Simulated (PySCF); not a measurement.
C5H8BFO2.
SMILES: `C=C(/C=C/F)CB(O)O`

The closed-shell ground state was solved at several levels (PySCF, density fitting, gas phase, non-relativistic). One conformer (not necessarily the lowest) at the PBE0-D3(BJ)/def2-SVP geometry, without solvent, vibrations or thermal averaging.

```json
{"level": "PBE0/def2-SVPD", "basis functions": "253", "total energy (Eh)": "-469.7241", "HOMO (eV)": "-6.52", "LUMO (eV)": "-0.72", "gap (eV)": "5.80", "dipole (D)": "2.54"}
{"level": "PBE0/pcSseg-1", "basis functions": "193", "total energy (Eh)": "-469.9900", "HOMO (eV)": "-6.43", "LUMO (eV)": "-0.58", "gap (eV)": "5.85", "dipole (D)": "2.67"}
{"level": "mPW1PW91/pcSseg-1", "basis functions": "193", "total energy (Eh)": "-470.3973", "HOMO (eV)": "-6.45", "LUMO (eV)": "-0.60", "gap (eV)": "5.85", "dipole (D)": "2.68"}
```

Problem. What might B3LYP/pcJ-1 (323 basis functions) give for the same quantities?

Solution. Total energy -470.5875 Eh, HOMO -6.20 eV, LUMO -0.78 eV, gap 5.42 eV, dipole 2.69 D.

Problem. How far do the dipole and the HOMO energy spread over the levels?

Solution. The dipole runs from 2.54 to 2.69 D (mean 2.64 D) and the HOMO from -6.52 to -6.20 eV.

Wall times with 17 atoms in the input: mPW1PW91/pcSseg-1 NMR shielding, 26 s; PBE0/pcSseg-1 NMR shielding, 28 s; B3LYP/pcJ-1 indirect spin-spin coupling, 1.8 min; TDDFT PBE0/def2-SVPD, 1.8 min. They ran on one thread of Arm Neoverse V2. The times give a sense of scale, and aren't a controlled comparison. The hosts were shared with other jobs, which can slow a run.
